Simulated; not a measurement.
Basis sets compared for C13H30Si13. Charge 0, multiplicity 1. Geometry r2SCAN-D4/def2-SVP. The program on 2 threads of AMD EPYC 7R13 on a shared host and a share (18 GiB) of an NVIDIA H100 80GB HBM3; times are rough, and most runs start from earlier orbitals.

Cartesian coordinates in Å:
```
Si -2.675 0.802 1.043
Si 0.072 2.524 2.712
Si -1.599 -0.455 4.525
Si -0.787 -2.525 1.375
Si 1.957 -0.797 3.044
C -0.501 2.803 -0.602
C -2.533 1.346 -2.262
C -1.262 -0.893 -1.767
C 0.033 1.196 -2.471
C 0.681 0.379 -0.074
C 2.182 -1.922 -0.129
C 1.247 -0.942 -2.257
C 0.032 -3.172 -1.810
Si -1.956 1.445 3.177
Si -2.352 2.342 -0.656
Si -0.068 3.930 0.868
Si -0.998 -0.556 0.111
Si 1.434 0.974 1.601
Si -0.049 -1.915 3.513
Si 0.838 -3.277 -0.094
Si 3.240 -1.897 1.451
C 0.451 1.634 -1.035
C -1.319 0.442 -2.562
C -0.086 -1.730 -2.345
C 1.129 0.333 -3.081
C 1.714 -0.590 -0.813
H -3.986 0.075 1.016
H 0.771 3.064 3.921
H -2.900 -1.174 4.725
H -1.096 -0.035 5.875
H -2.081 -3.283 1.352
H 2.675 -0.290 4.257
H -0.435 3.527 -1.443
H -3.463 0.750 -2.262
H -2.638 2.076 -3.086
H -2.206 -1.446 -1.934
H -0.064 2.122 -3.067
H 2.904 -2.355 -0.855
H 2.037 -1.578 -2.697
H -0.955 -3.667 -1.821
H 0.670 -3.751 -2.504
H -2.936 2.370 3.837
H -3.181 3.589 -0.696
H -1.085 5.029 0.911
H 1.279 4.557 0.654
H 2.725 1.672 1.256
H 0.177 -3.115 4.385
H 1.476 -4.614 0.124
H 3.648 -3.309 1.744
H 4.488 -1.095 1.219
H 1.459 2.086 -1.153
H -1.414 0.142 -3.627
H -0.299 -1.820 -3.431
H 0.888 0.091 -4.131
H 2.089 0.878 -3.083
H 2.629 0.025 -0.946
```

Single mean-field runs in def2-SVP, def2-mTZVP are fitted with def2-universal-jkfit.

Binding counts from free atoms (Si triplet, C triplet, H doublet) in the same basis, without a counterpoise term.

| level | functions | energy (Eh) | HOMO (eV) | LUMO (eV) | binding per atom (eV) | wall time |
| --- | --- | --- | --- | --- | --- | --- |
| HF/STO-3G | 212 | -4217.1398 | -5.65 | 8.84 | 4.13 | 4.2 s |
| HF/6-31G | 346 | -4265.0903 | -8.31 | 2.44 | 2.70 | 7 s |
| r2SCAN-D4/def2-SVP | 566 | -4274.9369 | -5.69 | -1.48 | 4.15 | 7.5 s |

(1) Estimate the rows for r2SCAN-D4/def2-mTZVP.

Answers

(1) 
```
               level  functions  energy (Eh)  HOMO (eV)  LUMO (eV)  binding per atom (eV)  wall time
r2SCAN-D4/def2-mTZVP        623   -4276.6041      -5.68      -1.47                   4.07      7.5 s
```
